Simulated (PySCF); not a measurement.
Series: (MgO)n clusters. All species are isolated molecules in the gas phase. Each species was relaxed from one start; no search for lower structures was made at this level. Multiplicities of some members were assumed. All members: neutral, multiplicity 1. Level: CAM-B3LYP-D3(BJ)/def2-SVP // B3LYP-D3(BJ)/def2-SVP (PySCF), beside PBE-D3(BJ)/def2-SVP // B3LYP-D3(BJ)/def2-SVP (PySCF) at the same geometries.  A name that tells of a start says where the relaxation began, not where it ended. Orbital energies are measured against the vacuum level.

```tsv
species	HOMO, PBE (eV)	HOMO, CAM-B3LYP-D3(BJ) (eV)
Mg12O12 cluster started as a cage of squares and hexagons	-5.38	-8.31
Mg3O3 cluster started as a six-membered ring	-5.15	-7.99
Mg6O6 cluster started as a hexagonal prism	-5.01	-7.91
Mg4O4 cluster started as a cube	-4.78	withheld
Mg2O2 cluster started as a rhombus	-4.38	-7.10
```

Task: Fit y = a + b·x, y being the HOMO at the first level, to the 4 complete rows by least squares, with x = the PBE value in eV. Give a, b and the rms residual, and predict the withheld value.

Result: Means of the 4 rows: x̄ = -4.98, ȳ = -7.8275 eV. Σ(x − x̄)² = 0.5498 and Σ(x − x̄)(y − ȳ) = 0.6596, so b = 1.200 and a = ȳ − b·x̄ = -1.851 eV. The rms residual is 0.031 eV. At x = -4.78 the line gives -7.59 eV. The run for Mg4O4 cluster started as a cube gave -7.63 eV, so the line is off by 0.04 eV, within twice the rms residual.

Codes: PySCF.
